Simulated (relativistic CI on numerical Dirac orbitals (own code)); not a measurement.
**Crystal-field levels of Cf5+, 5f7**

Calculated by Dirac-Coulomb-Breit CI, KLI orbitals optimised for each configuration, model QED (radiative potential, 1s self-energy scaled to tabulated hydrogen-like ionisation energies), valence Slater integrals scaled by 0.85, one configuration in a parametric crystal field (own radial code).

Field parameters in Wybourne normalisation; cubic f-shell fields have B⁴₄ = √(5/14) B⁴₀ and B⁶₄ = −√(7/2) B⁶₀. The field is a parameter set, without covalency.

S and J are read from ⟨S²⟩ = S(S + 1) and ⟨J²⟩ = J(J + 1) of each level; they are not fictitious spins.

Oh, B40 = 7630, B60 = 1050 cm⁻¹, the lowest 16 levels:

```csv
E (cm⁻¹),Degeneracy,Irrep,S,J
0.0,2,Γ7,3.23,3.50
37.2,4,Γ8,3.24,3.50
64.8,2,Γ6,3.24,3.50
19078,2,Γ7,1.98,3.54
20066,4,Γ8,2.01,3.53
21239,2,Γ6,2.06,3.55
24604,2,Γ7,2.29,2.63
25437,4,Γ8,2.29,2.89
26199,2,Γ7,2.24,3.53
26380,4,Γ8,2.20,3.60
26485,2,Γ6,2.17,3.61
27463,4,Γ8,2.14,4.25
28105,4,Γ8,2.20,3.95
28617,4,Γ8,2.25,3.14
28793,2,Γ6,2.12,4.64
29718,2,Γ6,2.13,7.39
```

Principal g values of the ground doublet: 5.73, 5.73, 5.73.

Oh, B40 = 13240, B60 = 2780 cm⁻¹, the lowest 10 levels:

```csv
E (cm⁻¹),Degeneracy,Irrep,S,J
0.0,2,Γ7,3.22,3.51
67.1,4,Γ8,3.23,3.51
118,2,Γ6,3.24,3.51
17906,2,Γ7,1.97,3.65
19321,4,Γ8,2.01,3.64
21531,2,Γ6,2.14,3.78
23487,2,Γ7,2.28,3.00
24492,4,Γ8,2.25,3.50
25453,2,Γ7,2.23,3.62
25854,4,Γ8,2.18,3.95
```

Principal g values of the ground doublet: 5.72, 5.72, 5.72.

The next free-ion level lies 20304 cm⁻¹ above the lowest; the field splits the ground level into components whose J stays near 7/2 as long as their spread is small against that gap.

Levels of this model without a field, named by their leading LS term: 8S°_7/2 0, 4D°_7/2 20304, 6P°_5/2 25518, 6I°_7/2 26650, 6I°_9/2 28126, 6P°_3/2 28651, 6I°_17/2 30250, 6I°_11/2 31137 cm⁻¹.
